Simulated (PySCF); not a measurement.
# A series of derivatives of CCC(=O)C[SiH3]

Parent skeleton `[CH3:1][CH2:2][C:3](=[O:4])[CH2:5][SiH3:6]`; one hydrogen on atom 2 is replaced by X. Hydrogens on one atom are averaged.

PySCF 2.14.0 with density-fitted response routines calculation with σ from GIAO-PBE0/pcSseg-1 and geometry: GFN2-xTB; one averaged value for each set of equivalent atoms, in vacuum, non-relativistic, single conformer.

Chemical shifts δ = σref − σ; TMS for 13C (186.93 ppm) and 29Si (349.16 ppm) and 1H (31.72 ppm); H2O for 17O (336.08 ppm), all at this level.

Parent (X = H): C1 10.0, C2 39.0, C3 213.6, O4 647.6, C5 31.1, Si6 -65.8, H(C1) 1.06, H(C2) 2.44, H(C5) 2.24 ppm. Effects are Δδ = δ(X) − δ(H), positive for deshielding.

Known members:
| X | C1 | C2 | C3 | O4 | C5 | Si6 | H(C1) | H(C2) | H(C5) |
| --- | --- | --- | --- | --- | --- | --- | --- | --- | --- |
| ethynyl | +10.8 | +1.8 | -1.2 | -13.1 | +0.3 | -0.5 | +0.45 | +0.64 | +0.68 |
| SO3H | +5.3 | +39.9 | -6.2 | +23.2 | -5.9 | +12.6 | +0.72 | +1.33 | +0.41 |
| SO2CH3 | +0.0 | +37.3 | +6.3 | +36.3 | -3.9 | -15.5 | +0.73 | +1.09 | +0.38 |
| SSiH3 | +14.6 | +9.0 | +4.0 | -67.0 | +1.0 | +0.6 | +0.47 | +0.96 | +0.20 |
| CH2SiH3 | +10.4 | +13.7 | +5.7 | +9.4 | -8.9 | +5.4 | +0.12 | -0.13 | -0.07 |

Four more derivatives gave (Δδ, ppm):
```csv
compound,C1,C2,C3,O4,C5,Si6,H(C1),H(C2),H(C5)
1,+8.0,+9.5,-0.6,-8.6,+3.6,+0.1,+0.17,+1.68,+0.08
2,+12.1,+7.3,-4.3,-45.1,-1.2,-1.7,+0.46,+0.66,+0.41
3,+9.1,+30.3,-1.1,+1.8,+0.2,+5.0,+0.54,+0.96,+0.09
4,+9.7,+8.2,+2.7,-18.1,-0.5,+0.4,+0.34,+0.32,+0.15
```

Question: Their substituents are CCl3, CH2CN, CH=NMe, SH. Which is which?

Answer: 1: X = CH=NMe (C/N=C\[C@H](C)C(=O)C[SiH3]); 2: X = SH (C[C@H](S)C(=O)C[SiH3]); 3: X = CCl3 (C[C@H](C(=O)C[SiH3])C(Cl)(Cl)Cl); 4: X = CH2CN (C[C@@H](CC#N)C(=O)C[SiH3]).

Unscaled 17O shifts of doubly bonded oxygen tend to come out too high, by tens of ppm or more. Experimental scales use liquid or dissolved standards, which lie at an offset from isolated H2O (liquid H2O: subtract about 36 ppm).

Timing: 10 timed runs behind this (PBE0/pcSseg-1 NMR shielding; inputs of 16 to 22 atoms) needed 16 s to 3.6 min of wall time each (median 31 s), on one thread of Intel Xeon 6975P-C or Intel Xeon at 2.5 GHz. The hosts were shared with other jobs, which can slow a run.
